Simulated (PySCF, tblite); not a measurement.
Isomers of C7H11N. Calculated harmonic vibrations of the isolated species, GFN2-xTB (tblite), most abundant isotopes, no scaling. Errors from tens to a few hundred cm⁻¹ against measured bands are possible. One conformer each.

Electronic energies: PBE0/pcSseg-1 single points on the GFN2-xTB geometries (PySCF, gas phase).

```csv
SMILES,"electronic energy, lowest = 0 (kcal/mol)"
C=NC(=C)C/C=C/C,22.1
[H]/N=C/C(=C)C=C(C)C,11.5
C=C[C@@H]1CC=NCC1,1.5
C=CN1C=C(C)CC1,0.0
```

Task: How do GFN2-xTB zero-point energies change the relative energies?

Result: 
```json
{"SMILES": "C=CN1C=C(C)CC1", "ZPE (kcal/mol)": "101.8", "of it from modes above 1550 cm⁻¹": "52.4", "electronic (kcal/mol)": "0.0", "with ZPE, lowest = 0 (kcal/mol)": "0.0", "lowest mode (cm⁻¹)": "75", "rings": "1"}
{"SMILES": "C=C[C@@H]1CC=NCC1", "ZPE (kcal/mol)": "102.6", "of it from modes above 1550 cm⁻¹": "52.1", "electronic (kcal/mol)": "1.5", "with ZPE, lowest = 0 (kcal/mol)": "2.4", "lowest mode (cm⁻¹)": "61", "rings": "1"}
{"SMILES": "[H]/N=C/C(=C)C=C(C)C", "ZPE (kcal/mol)": "100.2", "of it from modes above 1550 cm⁻¹": "55.2", "electronic (kcal/mol)": "11.5", "with ZPE, lowest = 0 (kcal/mol)": "9.9", "lowest mode (cm⁻¹)": "51", "rings": "0"}
{"SMILES": "C=NC(=C)C/C=C/C", "ZPE (kcal/mol)": "99.6", "of it from modes above 1550 cm⁻¹": "55.0", "electronic (kcal/mol)": "22.1", "with ZPE, lowest = 0 (kcal/mol)": "19.8", "lowest mode (cm⁻¹)": "35", "rings": "0"}
```

The zero-point energies span 3.0 kcal/mol, from `C=NC(=C)C/C=C/C` to `C=C[C@@H]1CC=NCC1`. The order is unchanged.

Task: And how do the electronic energies of GFN2-xTB itself compare?

Result: `C=CN1C=C(C)CC1` 0.0; `C=C[C@@H]1CC=NCC1` 8.0; `[H]/N=C/C(=C)C=C(C)C` 34.4; `C=NC(=C)C/C=C/C` 35.6 kcal/mol, lowest = 0. Against the energies above, taken from the same isomer `C=CN1C=C(C)CC1`, the largest difference is 22.9 kcal/mol.

Task: What do entropy and thermal enthalpy add at 298.15 K and 1 bar (rigid rotor, harmonic oscillator, one conformer each)?

Result: 
```
              SMILES  point group  symmetry number  S (cal/(mol K))  H − H(0) (kcal/mol)  ZPE + H − H(0) − TS (kcal/mol)
      C=CN1C=C(C)CC1           Cs                1             90.2                 6.04                            80.9
   C=C[C@@H]1CC=NCC1           C1                1             87.0                 5.51                            82.2
[H]/N=C/C(=C)C=C(C)C           C1                1             95.1                 6.64                            78.5
     C=NC(=C)C/C=C/C           C1                1             98.6                 6.78                            76.9
```

Wall time of the runs with 19 atoms in the input: PBE0/pcSseg-1 NMR shielding in PySCF (4 runs), 26 to 79 s each. They ran on one thread of various Arm Neoverse and Intel Xeon processors. Each time covers all that its run computed. The hosts were shared with other jobs, which can slow a run.
